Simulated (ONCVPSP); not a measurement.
An all-electron radial function and its pseudo partner (radium (Ra))

Columns: radius, all-electron u(r) and pseudo u(r) of the 6p shell (level -16.60 eV) of radium in the configuration [Xe] 4f14 5d10 6s2 6p6 7s2; PBEsol, scalar-relativistic, ONCV scheme, ONCVPSP 4.0.1.

```tsv
r (bohr)	all-electron	pseudo
0.165	-0.0657	0.0161
0.330	0.2353	0.0628
0.495	-0.2151	0.1362
0.660	-0.4202	0.2296
0.825	-0.2741	0.3350
0.990	0.0224	0.4432
1.155	0.3191	0.5453
1.320	0.5508	0.6332
1.485	0.7036	0.7008
1.650	0.7856	0.7441
1.815	0.8122	0.7620
1.980	0.7990	0.7557
2.145	0.7595	0.7286
2.310	0.7042	0.6852
2.475	0.6408	0.6309
2.640	0.5749	0.5706
2.805	0.5101	0.5087
2.970	0.4487	0.4484
3.135	0.3921	0.3920
3.300	0.3407	0.3407
3.465	0.2948	0.2948
3.630	0.2542	0.2542
3.795	0.2186	0.2185
3.960	0.1875	0.1875
4.125	0.1605	0.1605
4.290	0.1371	0.1371
```

Question: How many radial nodes do the two functions have?

Answer: The all-electron 6p function has n − l − 1 = 4 (the table is too coarse to show those close to the nucleus); the pseudo-wave has 0, since the states of the same l below it are removed with the core.

Question: At about which radius was the pseudo-wave matched?

Answer: 3.30 bohr. The columns agree to 0.0005 from 2.97 bohr on; several derivatives are matched, so the curves merge somewhat inside the radius.

Question: Where does each function peak?

Answer: Outermost all-electron maximum near 1.81 bohr, pseudo maximum near 1.81 bohr (to the table’s step).

Question: Is the pseudo-wave norm-conserving?

Answer: Yes: the ONCV scheme keeps the norm inside the radius equal to the all-electron one, which fixes the energy derivative of the logarithmic derivative at the level.

Run time: the ONCVPSP run behind this took 7.2 s on one thread (processor not recorded).
